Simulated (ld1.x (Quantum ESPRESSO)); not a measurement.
berkelium (Bk): TM pseudisation with PBEsol, scalar-relativistic reference atom.

- Element: Bk (Z = 97)
- Generator: ld1.x (Quantum ESPRESSO) 7.5
- Type: norm-conserving Troullier–Martins (Kleinman–Bylander form)
- Functional: PBEsol
- Relativity: scalar-relativistic
- Frozen core: [Rn]
- Valence charge: 11
- Reference configuration: 5f9 6d0 7s1.5 7p0 (charge +0.5)
- Partial waves: 7p (bound, empty): rc 3.35 bohr; 6d (bound, empty): rc 4.20 bohr; 5f (bound): rc 1.00 bohr; 7s (bound): rc 2.55 bohr
- Local potential: the s channel
- Core correction: none

Poles of the logarithmic derivatives, all-electron (AE) and pseudo (PS). s: poles at -0.1, 2.6 (AE) and -0.1, 1.2, 3.4 (PS) Ry. p: poles at -2.0, 0.6, 3.7 (AE) and 0.6, 3.0 (PS) Ry. d: poles at -0.1, 1.9 (AE) and -0.1, 2.1 (PS) Ry. f: poles at 1.4, 3.9 (AE) and 1.6 (PS) Ry. Test radius 4.57 bohr.

- Cutoffs needed: 200 Ry and 230 Ry (the cutoffs (Ry, on a coarse ladder) from which the occupation-weighted sum of valence levels, in a spherical-Bessel basis at the reference potential, stays within 10 and 1 mRy of its value at 400 Ry)
- Ghost test: no extra level below or beside the all-electron valence levels (p, d, f, s tested) (spherical-Bessel basis up to 400 Ry, 20 bohr box)
- Largest excitation error: -4614 meV (all-electron minus pseudo) for 5f7 6d0 7s0 7p0, out of 7 test configurations

The run behind this needed 7.4 s of wall time on one thread (processor not recorded).
